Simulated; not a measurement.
Cost and result up the ladder for Mo(C6H5CCH)(CO)3 (C₁₁H₆MoO₃) (21 atoms). The state is a singlet with charge 0. Geometry: PBE-D4/def2-SVP.

Cartesian coordinates in Å:
```
Mo 0.081 -0.310 -0.885
C -0.042 0.154 1.447
C 0.153 -0.735 2.545
C 0.305 -1.472 3.512
C 1.050 0.891 0.884
C 0.835 1.821 -0.186
C -0.460 1.975 -0.741
C -1.568 1.237 -0.201
C -1.359 0.319 0.856
H 0.444 -2.139 4.351
H 2.057 0.748 1.298
H 1.685 2.380 -0.599
H -0.619 2.660 -1.584
H -2.571 1.356 -0.633
H -2.195 -0.269 1.256
C 1.842 -0.981 -1.473
O 2.898 -1.359 -1.799
C -0.460 -0.376 -2.779
O -0.793 -0.386 -3.899
C -0.474 -2.200 -0.745
O -0.812 -3.311 -0.627
```

The program on 2 threads of AMD EPYC 7R13 on a shared host and a share (18 GiB) of an NVIDIA H100 80GB HBM3. Times are rough, and most runs start from the orbitals of an earlier one. ωB97M-V/def2-TZVP serves as the yardstick here, not as an exact answer. Differences are given only for rows in sets of like size (and for xTB, whose basis is part of the method), since another set adds its own error. Binding counts from free atoms at the same level (Mo septet, C triplet, H doublet, O triplet; other spins of the atoms weren't run), without zero-point energy or a counterpoise term.

In the def2 sets Mo takes a core potential; there is no spin–orbit coupling. Correlated methods freeze 14 core orbitals; core or outer-core shells of Mo are correlated, in sets that lack core-valence functions. The rows differ in basis, and correlated rows in double-zeta sets carry the largest basis error. Single mean-field runs in def2-TZVP are fitted with def2-universal-jkfit.

Correlated methods converge slowly with the basis, most of all in double-zeta sets.

```csv
level,functions,wall time,binding energy per atom (eV),difference from ωB97M-V/def2-TZVP (eV),remarks
PBE0-D4/def2-TZVP,510,2.6 s,5.44,0.07,–
PBE-D4/def2-TZVP,510,2.7 s,5.67,0.30,–
PBE0-D4/def2-SVP,257,3.3 s,5.52,–,–
BHLYP-D4/def2-TZVP,510,4 s,5.07,-0.30,–
PBE-D4/def2-SVP,257,4.1 s,5.75,–,–
MP2/def2-TZVP,510,4.7 s,5.53,0.16,test for broken spin undecided
r2SCAN-D4/def2-TZVP (with forces),510,6 s,5.42,0.05,–
B97M-V/def2-TZVP,510,8.5 s,5.36,-0.01,–
ωB97M-V/def2-TZVP (with forces),510,11 s,5.37,0.00,–
CCSD(T)/def2-SVP,257,16 s,5.18,–,–
```
